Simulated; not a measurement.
The numbers below are computed, except where a source is named.
Isoelectronic series with 46 electrons, all held in the configuration [Kr] 4d10, which need not be the ground one along the series. Code: a radial shooting solver on a logarithmic mesh with Libxc functionals. Model: Dirac Kohn-Sham, BLYP, spin-unpolarised, spherical densities, point nucleus. Total energies (hartree) and orbital eigenvalues (hartree):

ion,E (hartree),4d5/2,4d3/2,4p3/2,4p1/2
Pd,-5047.51045,-0.14183,-0.15783,-1.82903,-1.99287
Sb5+,-6478.67337,-3.26838,-3.31598,-5.71852,-6.03746
Ba10+,-8114.4306,-8.38399,-8.48552,-11.64755,-12.22624
Pm15+,-9960.2883,-15.20895,-15.39452,-19.31875,-20.29484
Dy20+,-12023.6873,-23.67357,-23.98237,-28.67249,-30.22706
Lu25+,-14313.8176,-33.74981,-34.23141,-39.69355,-42.06186
Os30+,-16841.8737,-45.42489,-46.14065,-52.38324,-55.86777
Tl35+,-19621.5165,-58.69330,-59.71780,-66.75135,-71.73826
Rn40+,-22669.5637,-73.55350,-74.97613,-82.81306,-89.79354
Pa45+,-26007.0080,-90.00637,-91.93291,-100.5874,-110.1861
Cm50+,-29660.5532,-108.0542,-110.6085,-120.0963,-133.1104
Md55+,-33665.0181,-127.6998,-131.0258,-141.3640,-158.8180
Sg60+,-38067.2971,-148.9460,-153.2094,-164.4164,-187.6433
Rg65+,-42933.3179,-171.7947,-177.1844,-189.2794,-220.0467
Lv70+,-48361.3761,-196.2446,-202.9749,-215.9771,-256.6967

Cost: 15 timed runs behind this took 0.12 to 0.15 s of wall time each (median 0.13 s), on one thread (processor not recorded).
